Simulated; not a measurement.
Reactions of `CC(C)[SiH]`.

Computed with an electronic-structure code on PBE0-D4/def2-TZVP structures; ΔE is electronic, products minus reactants. CCSD(T)/CBS adds triple-zeta CCSD(T) − MP2 to the extrapolated MP2 energy (def2 sets, frozen cores). This one scheme is used for every species. Functionals use def2-TZVPP. B3LYP here is the variant with VWN-RPA as its local correlation; programs differ in this. Triplets are unrestricted, without spin–orbit coupling. For Br, Ga outer-core shells are correlated without core-valence functions, which leaves a few kJ/mol of doubt a bond. Scalar relativity is left out up to krypton. Each species was taken in one conformer, which may not be the lowest.

```tsv
reaction	CCSD/CBS(def2) (kJ/mol)	ωB97X-V (kJ/mol)	B3LYP-D4 (kJ/mol)	CCSD(T)/CBS(def2) (kJ/mol)
`CC(C)[SiH]` → `CC[Si]C`	-51	-44	-49	-47
`CC(C)[SiH]` → `C=C(C)[SiH3]`	-111	-108	-114	-109
`CC(C)[SiH]` + H–F → `F[SiH]` + `CCC`	-180	-178	-181	-171
`CC(C)[SiH]` + H₂ → `[SiH2]` + `CCC`	-43	-33	-34	-31
`CC(C)[SiH]` + HBr → `CC(C)Br` + `[SiH2]`	18	26	24	23
`CC(C)[SiH]` + `[NH2][GaH][CH2]F` → `C[NH][GaH][CH2]F` + `CC[SiH]`	32	35	29	36
`CC(C)[SiH]` → `[CH2]` (triplet) + `CC[SiH]`	416	444	423	433
`CC(C)[SiH]` + HCl → `[SiH]Cl` + `CCC`	-152	-146	-152	-146
`CC(C)[SiH]` → `[SiH2]` + `C=CC`	116	134	115	124
```

Largest T1 diagnostic: 0.015, for `F[SiH]`.

Wall times of runs on species here (2 to 12 atoms): PBE0-D4/def2-TZVPP single point (17 runs), 0.05 to 4.6 s each; PBE0-D4/def2-TZVP vibrational analysis (16 runs), 0.15 s to 5.5 min each. They ran on 2 to 4 threads of various AMD EPYC, Arm Neoverse and Intel Xeon processors (where recorded). Some hosts were shared, and the program was a development build.
